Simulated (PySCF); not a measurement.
Members of one series of related molecules.

All values: CAM-B3LYP/def2-SVPD (PySCF) at GFN2-xTB geometries, gas phase, one conformer each. Core orbitals are frozen in the response; Δα² is half the sum of the squared differences of the principal polarisabilities.

(1) Rank by mean static polarisability, lowest first.
A. `CS[Si@@H]1C[SiH2][Si@H]1Cl`
B. `Cl[SiH2][Si@@H]1C[SiH2]CS1`
C. `CS[Si@H](C[SiH3])[SiH2]F`

(2) Rank by dipole moment, highest first.
A. `[CH3:1][S:2][Si@@H:3]1[CH2:4][SiH2:5][Si@H:6]1[Cl:7]` with C1–S2–Si3–C4 168°
B. `[SiH3:1][C@@H:2]1[CH2:3][S:4][Si@H:5]1[SiH2:6][Cl:7]` with S4–Si5–Si6–Cl7 -179°, Si1–C2–C3–S4 -133°, C2–C3–S4–Si5 7°, C3–S4–Si5–Si6 -123°, Si1–C2–Si5–S4 128°
C. `[Cl:1][SiH2:2][Si@@H:3]1[CH2:4][SiH2:5][CH2:6][S:7]1` with Cl1–Si2–Si3–C4 -69°, Si2–Si3–C4–Si5 -121°, Si3–C4–Si5–C6 -19°, C4–Si5–C6–S7 40°, Si5–C6–S7–Si3 -40°

## Answers

(1) C (18.78 Å³), B (19.99 Å³), A (20.98 Å³).

(2) C (1.92 D), B (1.29 D), A (0.46 D).

All values together:

```
                        SMILES     formula  μ (D)  HOMO (eV)  LUMO (eV)  α (Å³)  Δα (Å³)  electrons  α per electron (Å³)
[SiH3][C@@H]1CS[Si@H]1[SiH2]Cl  C2H9ClSSi3   1.29      -8.07      -0.24   20.13     6.05         96                0.210
    Cl[SiH2][Si@@H]1C[SiH2]CS1  C2H9ClSSi3   1.92      -8.06       0.17   19.99     7.08         96                0.208
      CS[Si@H](C[SiH3])[SiH2]F  C2H11FSSi3   2.01      -8.15      -0.12   18.78     5.27         90                0.209
    CS[Si@@H]1C[SiH2][Si@H]1Cl  C2H9ClSSi3   0.46      -7.95      -0.43   20.98     6.28         96                0.219
```

Conformers: `[SiH3:1][C@@H:2]1[CH2:3][S:4][Si@H:5]1[SiH2:6][Cl:7]` with S4–Si5–Si6–Cl7 -179°, Si1–C2–C3–S4 -133°, C2–C3–S4–Si5 7°, C3–S4–Si5–Si6 -123°, Si1–C2–Si5–S4 128°; `[Cl:1][SiH2:2][Si@@H:3]1[CH2:4][SiH2:5][CH2:6][S:7]1` with Cl1–Si2–Si3–C4 -69°, Si2–Si3–C4–Si5 -121°, Si3–C4–Si5–C6 -19°, C4–Si5–C6–S7 40°, Si5–C6–S7–Si3 -40°; `[CH3:1][S:2][Si@H:3]([CH2:4][SiH3:5])[SiH2:6][F:7]` with C1–S2–Si3–C4 -62°, S2–Si3–C4–Si5 172°, S2–Si3–Si6–F7 -176°; `[CH3:1][S:2][Si@@H:3]1[CH2:4][SiH2:5][Si@H:6]1[Cl:7]` with C1–S2–Si3–C4 168°.

Time and hardware: 4 timed runs behind this (TDDFT CAM-B3LYP/def2-SVPD; inputs of 16 to 18 atoms) took 59 s to 1.9 min of wall time each, on one thread of Arm Neoverse N1 or Arm Neoverse V2. The hosts were shared with other jobs.
